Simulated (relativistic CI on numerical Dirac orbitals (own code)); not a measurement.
# Fm XCII: computed level list

Method of calculation: Dirac-Coulomb-Breit CI, KLI orbitals optimised for each configuration, model QED, unscaled Slater integrals (own radial code, finite nucleus).

Configuration list (outside the closed core 1s2): 2s2.2p5, 2s.2p6, 2s2.2p4.3s, 2s2.2p4.3p, 2s2.2p4.3d, 2p6.3s, 2p6.3p, 2p6.3d, 2s.2p5.3s, 2s.2p5.3p, 2s.2p5.3d, 2s2.2p4.4s, 2s2.2p4.4p, 2s2.2p4.4d, 2s2.2p4.4f, 2s2.2p3.3s2, 2s2.2p3.3s.3p, 2s2.2p4.5s, 2s2.2p3.3s.3d, 2s2.2p4.5p, 2s2.2p3.3p2, 2s2.2p4.5d, 2s2.2p4.5f, 2s2.2p4.5g, 2s2.2p3.3p.3d, 2s.2p5.4s, 2s.2p4.3s2, 2s2.2p3.3d2, 2s.2p5.4p, 2s.2p5.4d, 2s.2p5.4f, 2s.2p4.3s.3p, 2s.2p4.3s.3d, 2s.2p4.3p2, 2s.2p4.3p.3d, 2s.2p5.5s. Levels of other configurations are missing.

```
No.  Configuration  Term    J   E (eV)   %  Landé g  Lifetime (s)
 41      2s.2p5.3p    2D  3/2  22283.7  59    0.949      5.25e-16
 42     2s2.2p4.4s    4P  5/2  22412.7  67    1.410      2.43e-15
 43     2s2.2p4.4s    2P  3/2  22419.6  55    1.126      1.60e-15
 44     2s2.2p4.4p   2D°  5/2  22504.3  37    1.144      2.33e-15
 45     2s2.2p4.4p   4P°  3/2  22505.2  30    1.394      2.43e-15
 46     2s2.2p4.4s    2S  1/2  22514.9  66    1.978      1.95e-15
 47     2s2.2p4.4p   2P°  1/2  22604.2  74    0.644      2.37e-15
 48     2s2.2p4.3p   4D°  5/2  23171.9  52    1.381      2.32e-14
 49     2s2.2p4.3p   2P°  1/2  23177.0  37    1.510      2.15e-14
 50     2s2.2p4.3p   2D°  3/2  23180.1  54    1.111      2.10e-14
 51     2s2.2p4.3p   2F°  7/2  23184.7  67    1.181      2.15e-14
 52     2s2.2p4.3p   2P°  3/2  23199.7  33    1.359      2.12e-14
 53     2s2.2p4.3p   2D°  5/2  23203.9  43    1.195      1.08e-14
 54     2s2.2p4.4p   4D°  7/2  23205.3  67    1.289      6.51e-15
 55     2s2.2p4.4p   2P°  1/2  23207.7  50    1.223      6.96e-15
 56     2s2.2p4.4p   2D°  5/2  23208.4  31    1.238      9.07e-15
 57     2s2.2p4.4p   2P°  3/2  23234.8  52    1.277      6.45e-15
 58     2s2.2p4.4d    2F  7/2  23285.7  39    1.062      2.29e-15
 59     2s2.2p4.4d    4D  5/2  23287.0  30    1.100      1.57e-15
 60     2s2.2p4.4d    4D  3/2  23287.6  29    1.167      2.16e-15
 61     2s2.2p4.4d    4P  1/2  23289.3  54    1.714      1.05e-15
 62     2s2.2p4.3p   2P°  1/2  23293.5  87    0.563      1.90e-14
 63     2s2.2p4.4p   2P°  3/2  23311.5  69    1.318      6.56e-15
 64     2s2.2p4.3d    4D  1/2  23380.8  81    0.152      3.35e-15
 65     2s2.2p4.4d    2D  3/2  23386.1  70    0.790      1.82e-15
 66     2s2.2p4.3d    4F  3/2  23395.1  37    0.858      1.91e-15
 67     2s2.2p4.3d    4F  5/2  23396.6  54    1.008      6.26e-16
 68     2s2.2p4.3d    2G  7/2  23398.0  60    0.953      3.48e-14
 69     2s2.2p4.3d    2P  1/2  23421.4  33    1.562      2.04e-16
 70     2s2.2p4.3d    2F  5/2  23421.7  46    1.021      5.27e-16
```

Energies count from the lowest computed level; ° marks odd parity; lifetimes are radiative, by E1, M1, E2, M2 decay to levels of this space only.

The mean weight of the leading LS term, summed over parents, in these 30 levels is 52 %, and that of the leading jj configuration (from the same eigenvectors) 96 %, so jj coupling describes them better and the LS labels are nominal.

At this charge energies of transitions that change n are usually good to better than 1 %, and those within a shell (Δn = 0) to a few per cent.

LS names give the leading component of a level, which can be under half, so a name can repeat, a term be missing and a line seem to break the LS rules.

Timing: the run behind this took 3.2 s (wall time) on one thread (processor not recorded).
